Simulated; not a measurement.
The numbers below are computed, except where a source is named.
All-electron atom: Fm in [Rn] 5f11.5 7s2 7p0.5 (fractional occupations, a model configuration). Level of theory: scalar-relativistic Kohn-Sham, SCAN, spin-unpolarised, spherical densities, finite nucleus; meta-GGA in the generalised Kohn-Sham scheme; Fermi nuclear charge, rms radius 5.89 fm (estimated from 0.836 A^(1/3) + 0.57 fm) (a radial shooting solver on a logarithmic mesh with Libxc functionals).

Normalised radial functions P(r) = r R(r), r in bohr:

r               5f
0.0005003   0.0000
0.0007001   0.0000
0.0009797   0.0000
0.001371    0.0000
0.001903    0.0000
0.002663    0.0000
0.003727    0.0000
0.005215    0.0000
0.007298    0.0001
0.01021     0.0003
0.01418     0.0008
0.01984     0.0026
0.02776     0.0079
0.03884     0.0228
0.05436     0.0603
0.07606     0.1419
0.1056      0.2812
0.1478      0.4581
0.2068      0.5463
0.2893      0.3574
0.4049     -0.1649
0.5665     -0.7599
0.7928     -1.0320
1.101      -0.9047
1.54       -0.5871
2.155      -0.2997
3.016      -0.1215
4.22       -0.0397
5.905      -0.0088
8.197      -0.0013
11.47      -0.0001
16.05      0.0000

5f: eigenvalue -8.832 eV, 1 radial node at r = 0.370 bohr, <r> = 1.09 bohr, 90 % of the charge inside 1.76 bohr.

Timing: the calculation behind this took 0.32 s of wall time on one thread (processor not recorded).
